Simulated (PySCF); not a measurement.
Ligands exchanged one at a time, C OCH3-SiH3. All species are isolated molecules in the gas phase. One relaxed conformer stands for each flexible species; it need not be the lowest. Strings in code marks are SMILES.

The four lowest singlet excitations (Tamm–Dancoff). Computed with PBE0-D4/def2-TZVP // PBE0-D4/def2-SVP run with PySCF 2.14.0. Excitations are Tamm–Dancoff values on a coarser integration grid. The basis has no diffuse functions, so Rydberg states are missing or too high.

```json
[
 {"state": "S1", "energy (eV)": "5.87", "wavelength (nm)": "211", "oscillator strength": "0.030"},
 {"state": "S2", "energy (eV)": "6.20", "wavelength (nm)": "200", "oscillator strength": "0.031"},
 {"state": "S3", "energy (eV)": "6.52", "wavelength (nm)": "190", "oscillator strength": "0.011"},
 {"state": "S4", "energy (eV)": "6.55", "wavelength (nm)": "189", "oscillator strength": "0.017"}
]
```

Problem. Identify which member gives these states.
(A) `[SiH3]C([SiH3])([SiH3])[SiH3]`
(B) `COC([SiH3])([SiH3])[SiH3]` (C–O–C–Si torsion 64°)
(C) `COC([SiH3])([SiH3])OC` (C–O–C–Si torsion -170°, Si–C–O–C torsion -51°)
(D) `COC(OC)(OC)OC`

Solution. B, `COC([SiH3])([SiH3])[SiH3]` (C–O–C–Si torsion 64°)
